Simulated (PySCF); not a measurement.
This PySCF input asks for the NMR shieldings of `O[Si]1(O[SiH3])SCOCS1`, C2H8O3S2Si2; the geometry comes from GFN2-xTB.

```python
import basis_set_exchange as bse
import numpy as np
from pyscf import gto, dft
from pyscf.prop import nmr

atoms = """
O     1.363280   -2.311490   -0.641252
Si    0.387254   -1.078185   -0.293172
O     1.258069    0.149222    0.257033
Si    2.726570    0.852962    0.459821
S    -0.702600   -0.415148   -2.013936
C    -1.786366    0.780876   -1.117895
O    -2.591966    0.219951   -0.142865
C    -2.016858   -0.014689    1.093995
S    -1.047655   -1.580331    1.213592
H     1.012961   -3.128920   -0.986470
H     3.625334   -0.147567    1.019211
H     2.385245    1.931830    1.384598
H     3.145961    1.329979   -0.855131
H    -1.134096    1.563530   -0.712355
H    -2.448605    1.190135   -1.880401
H    -2.833144   -0.130742    1.806223
H    -1.350383    0.800616    1.399094
"""
names = dict.fromkeys(["O", "Si", "S", "C", "H"], "pcSseg-1")
basis = {el: gto.basis.parse(bse.get_basis(n, elements=[el], fmt="nwchem")) for el, n in names.items()}
mol = gto.M(atom=atoms, basis=basis, charge=0, verbose=0)
mf = dft.RKS(mol, xc="PBE0")
mf.grids.level = 2
mf.grids.alignment = dft.numint.BLKSIZE   # the property module wants whole blocks of grid points
mf.conv_tol = 1e-9
mf.kernel()

calc = nmr.RKS(mf)   # GIAO
C = mf.mo_coeff
Co = C[:, mf.mo_occ > 0]
resp = mf.gen_response(singlet=True, hermi=2)
def vind(x):   # induced exchange potential for any number of trial vectors
    d = np.einsum("pi,xij,qj->xpq", C, 2 * x.reshape(-1, C.shape[1], Co.shape[1]), Co, optimize=True)
    return np.einsum("xpq,pi,qj->xij", resp(d - d.transpose(0, 2, 1)), C, Co, optimize=True).ravel()
mo1, _ = nmr.rhf.solve_mo1(calc, with_cphf=vind)
sigma = calc.kernel(mo1)
for i, s in enumerate(sigma):   # ppm
    print("%2d %-2s %9.2f" % (i, mol.atom_pure_symbol(i), np.trace(s) / 3))
```

Problem. What are the results?

Solution. 
```
 0 O     264.60
 1 Si    375.87
 2 O     275.88
 3 Si    387.65
 4 S     550.41
 5 C     109.79
 6 O     262.91
 7 C     109.74
 8 S     546.37
 9 H      29.10
10 H      26.42
11 H      26.55
12 H      26.45
13 H      26.81
14 H      26.40
15 H      26.41
16 H      26.79
```

These numbers come from an equivalent density-fitted implementation of the same equations, which agrees with the script to about 0.01 ppm for H and up to a few tenths of a ppm for heavy atoms, so last digits may differ.

Problem. Turn these shieldings into chemical shifts. Scale: 17O (336.08 ppm) against H2O; 29Si (349.16 ppm), 13C (186.93 ppm), 1H (31.72 ppm) against TMS; 33S (503.73 ppm) vs CS2 (reference shieldings calculated alike).

Solution. Averaging equivalent atoms: O 6: 73.2; O 0: 71.5; O 2: 60.2; Si 1: -26.7; Si 3: -38.5; S 4/8: -45; C 5/7: 77.2; H 14/15: 5.31; H 10/11/12: 5.24; H 13/16: 4.92; H 9: 2.61 ppm. Experimental scales use liquid or dissolved standards, which lie at an offset from isolated H2O (liquid H2O: subtract about 36 ppm).

Size and cost of the density-fitted run: 221 basis functions, 38 s wall time on 1 thread of an AMD EPYC 9R45 96-Core, shared host; peak memory 1 GiB.
